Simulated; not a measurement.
Cartesian coordinates (Å):
SMILES: C[Si]Cl
```xyz
6

C     -0.6005     0.0491    -0.0118
Si     1.0162     1.0263    -0.1895
Cl     2.3581    -0.5695     0.1168
H     -1.4851     0.6928    -0.1379
H     -0.6483    -0.4343     0.9803
H     -0.6404    -0.7645    -0.7579
```
Charge 0, multiplicity 1.

The numbers are results of an electronic-structure code with frozen-core CCSD(T)/cc-pVTZ // PBE0-D3(BJ)/def2-SVP, not measurements.

```json
{
 "HF energy": "-788.10613 Ha",
 "MP2 correlation energy": "-0.46611 Ha"
}
```

**Question.** Estimate the CCSD correlation energy, the (T) correction, the total energy and the T1 diagnostic.

**Answer.** 
The CCSD correlation energy is -0.50785 Ha, the (T) correction is -0.02145 Ha and the CCSD(T) total energy comes out as -788.63543 Ha. The T1 diagnostic comes out as 0.012.
